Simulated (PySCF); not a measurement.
## Relativistic effects on the NMR shieldings of SMILES [O+]#[C-]->[Mo]12345(<-[C-]#[O+])(<-[C-]#[O+])<-[BH]6[NH]->1[BH]->2[NH]->3[BH]->4[NH]->56, C3H6B3MoN3O3

Bonds: Mo1-B2, Mo1-N3, Mo1-B4, Mo1-N5, Mo1-B6, Mo1-N7, Mo1-C14, Mo1-C16, Mo1-C18, B2-N3, B2-N7, N3-B4, B4-N5, N5-B6, B6-N7, C14-O15, C16-O17, C18-O19. B2 carries H8; N3 carries H9; B4 carries H10; N5 carries H11; B6 carries H12; N7 carries H13.

Method: GIAO shieldings at PBE0/pcSseg-1 (x2c-TZVPall-2c with s functions decontracted on Mo), gas phase, Gaussian nuclear model, PBE0-D3(BJ)/def2-SVP geometry; PySCF 2.14 with density-fitted X2C routines.

Equivalent atoms are averaged.

Isotropic shieldings, scalar-relativistic X2C:
```json
{"atoms": "Mo1", "σ (ppm)": "914"}
{"atoms": "O15/O17/O19", "σ (ppm)": "-87.2"}
{"atoms": "N3/N5/N7", "σ (ppm)": "168.4"}
{"atoms": "C14/C16/C18", "σ (ppm)": "-44.7"}
{"atoms": "B2/B4/B6", "σ (ppm)": "89.0"}
{"atoms": "H8/H10/H12", "σ (ppm)": "27.12"}
{"atoms": "H9/H11/H13", "σ (ppm)": "27.03"}
```

(1) Give the shieldings of the two-component calculation and the changes.

(2) How much does spin–orbit coupling lower the total energy, and what happens to the HOMO–LUMO gap?

## Answers

(1) 
| atoms | place against the nearest atom past Zn | spin change | σ, full (ppm) |
| --- | --- | --- | --- |
| Mo1 | itself | +437 | 1352 |
| O15/O17/O19 | 2 bonds away | +1.6 | -85.6 |
| N3/N5/N7 | bonded | +3.0 | 171.4 |
| C14/C16/C18 | bonded | +5.4 | -39.3 |
| B2/B4/B6 | bonded | -0.3 | 88.7 |
| H8/H10/H12 | 2 bonds away | +0.08 | 27.20 |
| H9/H11/H13 | 2 bonds away | -0.10 | 26.93 |

Spin change: spin–orbit X2C less spin-free X2C; at a heavy nucleus it also holds the spin-dependent field terms, which shield all compounds of the element alike (a few ppm at F already). Among H and C the largest spin change is at C14/C16/C18 (bonded): shielded by 5.4 ppm, so its chemical shift falls against a spin-free estimate.

(2) With screened-nuclear spin–orbit coupling the energy falls by 7.2 eV, nearly all of it in the cores of the heavy atoms; the gap goes from 4.83 to 4.78 eV.

Timing: of two timed runs behind this (inputs of 19 atoms), the shorter needed 1.9 min of wall time and the longer 7.2 min, on one thread of AMD EPYC 9R45. The hosts were shared with other jobs.
